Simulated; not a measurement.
`[CH3][SnH][C]#N` radical, one more setting.

```yaml
crystal:
  periodic: [false, false, false]
  atoms:
    - {symbol: C, position_ang: [-0.724996, 1.044685, -0.407000]}
    - {symbol: Sn, position_ang: [0.050529, -0.304050, 1.071328]}
    - {symbol: C, position_ang: [1.700629, -1.262940, 0.130695]}
    - {symbol: N, position_ang: [2.643478, -1.731165, -0.343004]}
    - {symbol: H, position_ang: [0.044790, 1.764526, -0.679099]}
    - {symbol: H, position_ang: [-1.596696, 1.563986, -0.012202]}
    - {symbol: H, position_ang: [-1.005552, 0.456591, -1.282204]}
    - {symbol: H, position_ang: [-1.020082, -1.588732, 1.465685]}
basis:
  gaussian: {orbitals: def2-SVP}
magnetization: {spin_polarized: true, initial_magnetization: 1}
hamiltonian: {xc: {name: r2SCAN}, dispersion: d4}
accuracy: high
```

```sh
$ dft run in.yaml --threads 4 --pin off --events-out ev --progress --plain --max-ram 10444MiB
```

Output, abridged:

```
Functional definition: r2SCAN
2128 factors; integrals over basis functions are off by at most 5.7e-9 eV
mean field evaluation 1: about -9445.6612 eV, gradient 4.4e1 eV
mean field evaluation 2: about -9395.6877 eV, gradient 9.5e1 eV
mean field evaluation 4: about -9455.7872 eV, gradient 5.5e0 eV
mean field evaluation 8: about -9456.0221 eV, gradient 3.4e-1 eV
mean field evaluation 16: about -9456.0229 eV, gradient 4.9e-4 eV
mean field -9456.02291515 eV, -347.5024326091 hartree, gradient 5.5e-8 eV, S^2 0.752666; 0 other end points of the search recorded, 0 dependent functions left out
reference -9456.02291788 eV, -347.5024327096 hartree; 23, 22 occupied and 65, 66 virtual orbitals, 2128 factors
Total energy: -9456.05985514 eV, -347.5037901288 hartree
```

It took 5.5 s on 4 threads of an Intel Xeon on a shared host, with 0.48 GiB of host memory at the peak.
